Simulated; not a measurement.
# Molecular dynamics of CH₅AlCl₂

input.yaml

```yaml
crystal:
  periodic: [false, false, false]
  atoms:
    - { symbol: Al, position_ang: [-0.4508, 0.3217, 0.4919] }
    - { symbol: H, position_ang: [1.3059, 0.4054, 1.4527] }
    - { symbol: C, position_ang: [-0.1003, 0.1514, -1.4392] }
    - { symbol: Cl, position_ang: [-1.7203, 1.3184, 1.6964] }
    - { symbol: H, position_ang: [0.9892, -0.5032, 1.6376] }
    - { symbol: Cl, position_ang: [0.0096, -1.9641, 1.6449] }
    - { symbol: H, position_ang: [0.8699, -0.3373, -1.5559] }
    - { symbol: H, position_ang: [-0.0675, 1.0933, -1.9891] }
    - { symbol: H, position_ang: [-0.8358, -0.4856, -1.9394] }
magnetization:
  spin_polarized: true
basis:
  gaussian: { orbitals: def2-SVP }
hamiltonian:
  xc: pbe0
  dispersion: d4
md:
  timestep: 0.5
  n_steps: 150
  ensemble: nve
  temperature: 100.0
  initial_velocities: maxwell_boltzmann
  seed: 712600
```

Run as:

```bash
$ dft run input.yaml --threads 2 --pin off --max-ram 3072MiB --backend cpu --events-out ev --progress --plain --runs-dir out
```

It starts from a rough guess of a transition structure, not a stationary point.

Output, in part (step lines, the closing report, with atoms numbered from 0):

```
md step     0: t =     0.00 fs  T =   100.0 K  F+E_penalty+E_count = -32739.51629097 eV  E_kin = 0.090482 eV  conserved = -32739.42580897 eV  (27 SCF iters)
md step     1: t =     0.50 fs  T =   116.5 K  F+E_penalty+E_count = -32739.53134031 eV  E_kin = 0.105419 eV  conserved = -32739.42592094 eV  (25 SCF iters)
md step     2: t =     1.00 fs  T =   138.7 K  F+E_penalty+E_count = -32739.55153870 eV  E_kin = 0.125464 eV  conserved = -32739.42607513 eV  (26 SCF iters)
md step     3: t =     1.50 fs  T =   164.0 K  F+E_penalty+E_count = -32739.57456679 eV  E_kin = 0.148406 eV  conserved = -32739.42616059 eV  (26 SCF iters)
md step     4: t =     2.00 fs  T =   190.4 K  F+E_penalty+E_count = -32739.59857825 eV  E_kin = 0.172260 eV  conserved = -32739.42631799 eV  (30 SCF iters)
md step     5: t =     2.50 fs  T =   214.5 K  F+E_penalty+E_count = -32739.62081989 eV  E_kin = 0.194099 eV  conserved = -32739.42672133 eV  (30 SCF iters)
md step     6: t =     3.00 fs  T =   231.1 K  F+E_penalty+E_count = -32739.63618631 eV  E_kin = 0.209131 eV  conserved = -32739.42705566 eV  (30 SCF iters)
md step     7: t =     3.50 fs  T =   235.8 K  F+E_penalty+E_count = -32739.64045649 eV  E_kin = 0.213338 eV  conserved = -32739.42711898 eV  (30 SCF iters)
[... lines left out ...]
Total energy: -32740.32531409 eV, -1203.1847631031 hartree
Atom 0 at    -0.609540    -0.080421     0.516996 Å, force     0.320909    -0.223211     0.424732 eV/Å
Atom 1 at     2.678146     2.541513     1.625846 Å, force     1.351313     1.083107    -1.346169 eV/Å
Atom 2 at    -0.059472     0.394712    -1.360506 Å, force    -0.152116    -1.717601     0.813033 eV/Å
Atom 3 at    -1.664772     1.383554     1.670754 Å, force     0.299003    -0.593786    -0.264600 eV/Å
Atom 4 at     3.198706     2.955454     1.109266 Å, force    -1.368153    -1.092929     1.344313 eV/Å
Atom 5 at    -0.049708    -1.987802     1.627586 Å, force    -0.528191     1.799956    -1.213125 eV/Å
Atom 6 at     0.993285     0.088055    -1.384379 Å, force     0.377051     0.160352    -0.101974 eV/Å
Atom 7 at    -0.173249     1.365588    -1.841025 Å, force    -0.218139     0.404515     0.364997 eV/Å
Atom 8 at    -0.539675    -0.371315    -2.002417 Å, force    -0.081677     0.179596    -0.021208 eV/Å
Dipole moment:     0.103013     0.076697    -0.525910 e Å
```

The steps, from the saved trajectory:

```tsv
time (fs)	T (K)	potential energy less start (eV)	conserved less start (meV/atom)
0.0	100	0.000	0.00
2.5	215	-0.105	-0.10
5.0	209	-0.099	0.04
7.5	375	-0.250	-0.14
10.0	454	-0.320	0.00
12.5	664	-0.511	-0.09
15.0	767	-0.603	0.05
17.5	1003	-0.819	-0.21
20.0	1128	-0.930	0.03
22.5	1406	-1.184	-0.26
25.0	1533	-1.300	-0.29
27.5	1440	-1.212	0.00
30.0	1432	-1.208	-0.30
32.5	1148	-0.948	0.01
35.0	863	-0.691	-0.03
37.5	688	-0.533	-0.11
40.0	614	-0.463	0.22
42.5	865	-0.693	-0.13
45.0	1112	-0.916	-0.09
47.5	1286	-1.073	0.05
50.0	1373	-1.154	-0.26
52.5	1210	-1.004	-0.03
55.0	1043	-0.854	0.00
57.5	973	-0.793	-0.30
60.0	792	-0.625	0.06
62.5	844	-0.674	-0.14
65.0	929	-0.753	-0.32
67.5	898	-0.721	0.05
70.0	1021	-0.836	-0.24
72.5	1082	-0.891	-0.34
75.0	995	-0.809	0.06
```

All steps were run. The conserved energy stayed within 0.38 meV per atom of its start (net change 0.062 meV per atom), so the integration is sound. The system heated up, since it started high on the potential surface and ran downhill. A run of 0.075 ps of so small a system gives no equilibrium averages. The orbitals stay closed-shell, which can raise the energy where a bond breaks towards radicals; this wasn't checked here.

The step under study would form Al1–Cl6, H2–H5 and break Al1–H2, H5–Cl6. These pairs go: Al1–Cl6 2.60 → 2.28 Å, H2–H5 0.98 → 0.84 Å, Al1–H2 2.00 → 4.35 Å, H5–Cl6 1.76 → 5.94 Å. In the last frame they stand as after the step (other bonds may differ from the relaxed reactants and products). It ends as CH3AlCl2 + H2. Pairs count as bonded within 1.25 times the sum of covalent radii (0.12 Å more for H–H).

Last frame:

```xyz
9
Properties=species:S:1:pos:R:3
Al -0.610 -0.080 0.517
H 2.678 2.542 1.626
C -0.059 0.395 -1.361
Cl -1.665 1.384 1.671
H 3.199 2.955 1.109
Cl -0.050 -1.988 1.628
H 0.993 0.088 -1.384
H -0.173 1.366 -1.841
H -0.540 -0.371 -2.002
```

The run took 15 min on 2 CPU threads of a shared host.
